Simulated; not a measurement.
## Interaction energy ladder

The pair of CH$_{2}$O (SMILES C=O, atoms 1–4) and SiNH$_{5}$ (SMILES [SiH3]N, atoms 5–11), both closed shells, in one local arrangement (a lower one may exist), relaxed at PBE0-D4/def2-TZVP:

```
11
angstrom
C 0.1557 -0.1527 -2.3387
O -0.1077 0.9747 -2.0313
H 0.2806 -0.9423 -1.5741
H 0.2843 -0.4472 -3.4008
Si -0.2102 0.7314 1.3905
N 0.1177 -0.9234 0.9840
H 0.9081 1.5586 0.8782
H -1.5041 1.1047 0.7716
H -0.3228 0.9919 2.8590
H -0.6087 -1.5956 1.1833
H 1.0070 -1.3002 1.2781
```

Program: an electronic-structure code. Basis: def2-TZVPPD, with def2-QZVPPD for the basis limit. Cores are frozen in the correlated methods. B3LYP uses VWN-RPA correlation. Extrapolation: Hartree–Fock as exp(−7.88 √X), correlation as X^−2.97. Interaction energies count from these two fragments, frozen as in the pair, with the counterpoise correction; negative means bound.

(1) What is the interaction energy by CCSD(T) at an estimated basis limit (MP2 extrapolated from triple and quadruple zeta, plus CCSD(T) − MP2 in triple zeta)? (An estimate is asked for; the value comes from the calculation.)

(2) Which atoms make the shortest contact between the fragments?

No T1 diagnostic of these runs exceeds 0.017.

Answers

(1) By the calculation: -9.2 kJ/mol. Hartree–Fock alone gives 0.3 kJ/mol at the basis limit, so without correlation the pair would not bind at this distance. It counts from the two fragments frozen as in the pair.

The same quantity by other methods in triple zeta, and each one's difference from that estimate:
```
   method  E_int (kJ/mol)  difference
   PBE-D4           -10.1        -1.0
revPBE-D4            -8.3         0.9
  BLYP-D4            -8.8         0.4
r2SCAN-D4            -8.6         0.5
   B97M-V            -8.8         0.3
  PBE0-D4            -9.9        -0.7
 B3LYP-D4            -9.7        -0.6
 HSE06-D4            -9.8        -0.6
  wB97X-V            -9.4        -0.2
  wB97M-V            -9.3        -0.2
   B2PLYP            -4.4         4.7
       HF             0.3         9.5
      MP2            -7.5         1.7
     CCSD            -6.5         2.6
  CCSD(T)            -7.9         1.3
```
Differences are method less estimate.

(2) H3 and N6, 2.56 Å apart.

Basis-set superposition shift (counterpoise-corrected less uncorrected): CCSD(T) 2.1; MP2 2.1; HF 0.4; PBE0-D4 0.4; wB97M-V 0.5 kJ/mol.

For scale, one of the runs: CCSD(T)/def2-TZVPPD, 281 basis functions, launched by `dft run in.yaml --threads 4 --pin off --events-out ev --progress --plain --max-ram 9574MiB`. The run took 2.9 min on 4 CPU threads of an Arm Neoverse V1 (shared host), with 8.1 GiB of host memory at its peak.
